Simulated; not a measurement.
Program: an electronic-structure code. Geometries: PBE0-D4/def2-TZVP. ΔE: electronic, gas phase. CCSD(T)/CBS is the MP2 limit (def2-TZVPP, def2-QZVPP) plus CCSD(T) − MP2 in def2-TZVPP, frozen cores. This one scheme is used for every species. DFT in def2-TZVPP. def2 core potentials past Kr. For Sn outer-core shells are correlated without core-valence functions, which leaves a few kJ/mol of doubt a bond. One conformer a species, not always the lowest.

Consider the cleavage of the Si–Sn bond: `[CH3][SnH]([F])[SiH2]F` + `C#CO` → `C#CO[SiH2]F` + `[CH3][SnH2][F]`.

`[CH3][SnH]([F])[SiH2]F`:

```xyz
11

C    -1.975   -0.273    0.107
Sn   -0.001   -0.593   -0.626
F     0.452   -2.361    0.025
Si    1.846    0.924    0.343
F     1.401    1.389    1.814
H    -2.380    0.658   -0.292
H    -1.955   -0.221    1.195
H    -2.605   -1.105   -0.207
H     0.053   -0.767   -2.329
H     3.137    0.201    0.451
H     2.026    2.148   -0.481
```

`C#CO`:

```xyz
5

C    -0.574    0.011    0.953
C     0.113    0.132   -0.020
O     0.890    0.327   -1.046
H    -1.186   -0.102    1.814
H     0.757   -0.368   -1.701
```

`C#CO[SiH2]F`:

```xyz
8

C    -1.906    0.552    1.145
C    -1.053    0.598    0.305
O    -0.138    0.659   -0.608
Si    1.153   -0.396   -0.623
F     1.993    0.043   -1.889
H    -2.670    0.522    1.883
H     0.661   -1.773   -0.810
H     1.960   -0.204    0.597
```

`[CH3][SnH2][F]`:

Cartesian coordinates in Å:
```
C -0.684 0.870 -0.364
Sn 0.515 -0.795 0.184
F 1.430 -0.218 1.784
H -1.393 1.084 0.435
H -0.045 1.738 -0.521
H -1.232 0.657 -1.282
H 1.770 -1.161 -0.912
H -0.361 -2.175 0.674
```

CCSD(T)/CBS gives -92.4 kJ/mol.

Question: Another level gave -70.6 kJ/mol. Which?
A. MP2/def2-TZVPP
B. PBE/def2-TZVPP
C. PBE0/def2-TZVPP
D. ωB97X-V/def2-TZVPP

Answer: B. PBE -70.6, PBE0 -78.9, ωB97X-V -91.5, MP2/def2-TZVPP -101.4 kJ/mol.

Largest T1 diagnostic among the species: 0.013.

From PBE to PBE0 (25 % exact exchange), in def2-TZVPP and without D4, ΔE moves by −8.4 kJ/mol. In def2-TZVPP, CCSD(T) changes the Hartree–Fock value by +17.0 kJ/mol (the triples alone add +2.1 kJ/mol) and MP2 changes it by +13.2 kJ/mol.

CCSD(T)/CBS has its own doubt, a few kJ/mol and more with outer-core shells, so smaller differences from it don't rank the levels.

Wall-clock times of runs on species here (5 to 11 atoms): PBE0-D4/def2-TZVPP single point (4 runs), 0.45 to 11 s each on 2 to 4 threads; MP2/def2-QZVPP single point (3 runs), 3.1 to 58 s each on 2 threads, plus one NVIDIA H100 GPU for one of the runs; CCSD(T)/def2-QZVPP single point, 33 s on 4 threads; PBE0-D4/def2-TZVP vibrational analysis (3 runs), 10 s to 4.3 min each on 2 to 4 threads. They ran on various AMD EPYC, Arm Neoverse and Intel Xeon processors (where recorded). Some hosts and some GPUs were shared, so the times are rough. The program was a development build.
